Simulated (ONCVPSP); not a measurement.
Fm, ONCV: configuration errors across variants

```json
{
 "Element": "fermium",
 "Generator": "ONCVPSP 4.0.1",
 "Type": "optimised norm-conserving Vanderbilt (ONCV)",
 "Functional": "LDA (Perdew-Zunger)",
 "Relativity": "scalar-relativistic",
 "Frozen core": "[Xe] 4f14 5d10",
 "Valence charge": "22",
 "Reference configuration": "5f12 6s2 6p6 7s2",
 "Partial waves": "6s+7s: rc 2.10 bohr, ncon 3, nbas 8, qcut 6.3 1/bohr, 2 projectors; 6p: rc 1.55 bohr, ncon 3, nbas 6, qcut 6.2 1/bohr, 2 projectors, debl 3.8 Ha; d scattering state at 0.36 Ha: rc 2.20 bohr, ncon 4, nbas 8, qcut 4.3 1/bohr, 2 projectors, debl 2.4 Ha; 5f: rc 1.30 bohr, ncon 4, nbas 8, qcut 10.6 1/bohr, local",
 "Local potential": "the f channel",
 "Core correction": "Teter function, fcfact 2.5, rcfact 1.25"
}
```

In the d channel the program set the typed energies aside and used 0.050, 2.450 Ha.

All-electron excitation energies from the reference (eV): (1) 5f12 6s2 6p6 7s1 7.012; (2) 5f12 6s2 6p6 7s0 19.910; (3) 5f11 6s2 6p6 7s0 47.339; (4) 5f11 6s2 6p6 6d1 7s1 14.169.

A true bound ghost makes a file unfit for plane-wave use even where its test errors are small: the radial tests pick states by their node count and pass the ghost by.

Errors AE − PS in meV (a dash: test not solved or not reliable):

| change | (1) | (2) | (3) | (4) | bound ghosts | GHOST(+) flags above zero |
| --- | --- | --- | --- | --- | --- | --- |
| base | -5.1 | -13 | -10 | -4.3 | s | p, d |
| all radii but the core radius scaled by about 0.78 (s 1.64, p 1.20, d 1.70, f 1.02 bohr) | -5.1 | -14 | +0.8 | -13 | s | p, d |
| all radii but the core radius scaled by about 0.91 (s 1.92, p 1.42, d 2.02, f 1.18 bohr) | -5.0 | -13 | -9.0 | -11 | s | p, d |
| all radii but the core radius scaled by about 1.07 (s 2.24, p 1.66, d 2.36, f 1.40 bohr) | -5.1 | -13 | -8.4 | +3.4 | s | p, d |
| all radii but the core radius scaled by about 1.11 (s 2.34, p 1.72, d 2.46, f 1.44 bohr) | -5.1 | -14 | -6.6 | +7.9 | s | p, d |
| all radii but the core radius scaled by about 1.20 (s 2.52, p 1.86, d 2.64, f 1.56 bohr) | -5.2 | -14 | -1.6 | +18 | s | p, d |
| all radii but the core radius scaled by about 1.25 (s 2.62, p 1.94, d 2.76, f 1.62 bohr) | – | -14 | +1.5 | +24 | s | p, d |
| all radii but the core radius scaled by about 1.33 (s 2.80, p 2.06, d 2.94, f 1.74 bohr) | -35 | -62 | -56 | -33 | s | p, d |

Problem. Give the same row for: all radii but the core radius scaled by about 0.84 (s 1.76, p 1.30, d 1.84, f 1.08 bohr).

Solution. -5.1, -13, -4.8, -14; bound ghosts: s; GHOST(+) flags above zero: p, d.

Run times: 9 timed runs behind this took 3.9 to 4.7 s of wall time each (median 4.1 s), on one thread (processor not recorded).
